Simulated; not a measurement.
The numbers below are computed, except where a source is named.
Correlation energies from several functionals, in hartree. Species: Co4+ [Ar] 3d5; Tm59+ [Ne]; Ce4+ [Xe]; Cn [Rn] 5f14 6d10 7s2; Sb [Kr] 4d10 5s2 5p3. Level of theory: non-relativistic Kohn-Sham, PBE, spin-polarised, spherical densities, point nucleus (a radial shooting solver on a logarithmic mesh with Libxc functionals). Every spin shell is full or empty, so the densities are truly spherical. Functionals are evaluated on that one density, not self-consistently.

| functional | Co4+ | Tm59+ | Ce4+ | Cn | Sb |
|---|---|---|---|---|---|
| PW92 | -2.0648 | -1.4045 | -5.4023 | -12.205 | -4.8336 |
| VWN5 | -2.0752 | -1.4081 | -5.4252 | -12.251 | -4.8551 |
| PZ | -2.0524 | -1.4111 | -5.4033 | -12.223 | -4.8305 |
| AM05 | -1.8978 | -1.2735 | -5.0455 | -11.581 | -4.5055 |
| TPSS | -1.0478 | -0.45271 | -3.0262 | -7.4158 | -2.7029 |
| revTPSS | -1.0641 | -0.45794 | -3.0583 | -7.4677 | -2.7364 |
| SCAN | -1.0330 | -0.44105 | -3.0152 | -7.4755 | -2.6999 |
| B95 | -1.2570 | -0.76539 | -3.7475 | -9.2860 | -3.2835 |

Timing: 5 timed runs behind this took 0.13 to 0.54 s of wall time each (median 0.31 s), on one thread (processor not recorded).
